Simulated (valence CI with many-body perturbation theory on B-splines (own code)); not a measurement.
**Questions on Fr LXXV**

Level of theory: valence CI with perturbative core correlation (CI+MBPT): three valence electrons over a frozen Dirac-Fock core [Ne], radial functions for each j: 11 s, 11 p, 9 d, 7 f, 5 g, 2 h, 1 i, with the one-electron correlation potential Σ1 (screened to all orders), the two-electron term Σ2, the three-electron term Σ3, Breit, model QED; selected single and double excitations, second order for the rest (own B-spline code, finite nucleus).

The last digits are not significant, and no measured levels were compared; by estimate large intervals hold to a few tenths of a per cent, small ones and those within an open d or f shell to about a per cent.

Levels are named by their leading jj configuration (3d3/2^4 stands for four electrons in 3d with j = 3/2), which in mixed levels can hold well under half, so a name can repeat and another be missing.

Rates and lifetimes use the calculated energies. Strong lines usually hold to 10 to 20 %, long lifetimes can be off by a factor of two.

Task: What is the ground level?

Result: (3s^2 3p1/2) J=1/2, composition 100 % 3s2.3p 2P°, g = 0.638.

Task: Among levels below 21077 × 10³ cm⁻¹, which E1 lines absorb most strongly from the ground level?

Result: to (3s^2 3d3/2) J=3/2 at 1.139 nm, f = 0.641; to (3s 3p1/2 3p3/2) J=1/2 at 1.193 nm, f = 0.258; to (3s 3p1/2 3p3/2) J=3/2 at 1.210 nm, f = 0.110.

Task: What is the ionisation energy?

Result: 10070 eV; NIST lists 10070 ± 90 eV (theoretical).

Task: What are the static dipole polarisabilities of the lowest levels?

Result: (3s^2 3p1/2) J=1/2 0.00116 bohr³, of which the core gives 2.09e-05.

Task: Where does the other parity begin?

Result: At (3s 3p1/2^2) J=1/2, 1775.0 × 10³ cm⁻¹.

Run time: the calculation behind this took 96 s (wall time) on one thread of AMD EPYC 7B13 (Zen 3). The host was shared with other jobs, which can slow a run.
